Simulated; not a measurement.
Species: Pr II. Configuration: [Xe] 4f3 6s1. Method: scalar-relativistic Kohn-Sham, BLYP, spin-polarised, spherical densities, point nucleus; open shells are filled with parallel spins first (spin-orbit coupling, left out, can overturn this in heavy ions); computed with a radial shooting solver on a logarithmic mesh with Libxc functionals.

Unscreened Slater integrals over Kohn-Sham orbitals (eV). They are taken over the spin-up orbitals. Empty in this configuration: 5d.

integral,value
"F0(4f,4f)",22.373
"F2(4f,4f)",10.099
"F4(4f,4f)",6.2388
"F6(4f,4f)",4.4617
"F0(4f,6s)",7.8170
"G3(4f,6s)",0.42125
"F0(4f,5p)",16.045
"F2(4f,5p)",6.0711
"G2(4f,5p)",3.7746
"G4(4f,5p)",2.7846
"F0(4f,5s)",17.950
"G3(4f,5s)",4.0861
"F0(4f,5d)",10.851
"F2(4f,5d)",2.9191
"F4(4f,5d)",1.4999
"G1(4f,5d)",1.8955
"G3(4f,5d)",1.3465
"G5(4f,5d)",0.98304
"F0(6s,6s)",6.0997
"F0(6s,5p)",7.5280
"G1(6s,5p)",0.61354
"F0(6s,5s)",7.6544
"G0(6s,5s)",0.33063
"F0(6s,5d)",6.8574
"G2(6s,5d)",2.3157
"F0(5p,5p)",13.935
"F2(5p,5p)",7.4827
"F0(5p,5s)",14.953
"G1(5p,5s)",9.9573
"F0(5p,5d)",10.224
"F2(5p,5d)",4.5853
"G1(5p,5d)",5.1303
"G3(5p,5d)",3.1350
"F0(5s,5s)",16.292
"F0(5s,5d)",10.568
"G2(5s,5d)",3.0507
"F0(5d,5d)",8.4888
"F2(5d,5d)",4.2987
"F4(5d,5d)",2.7916

Derived for the open shells (J is the average intra-shell exchange parameter used in DFT+U). 4f: F4/F2 = 0.618, F6/F2 = 0.442, J = (286 F2 + 195 F4 + 250 F6)/6435 = 0.8112 eV.

Run time: the calculation behind this needed 0.38 s of wall time on one thread (processor not recorded).
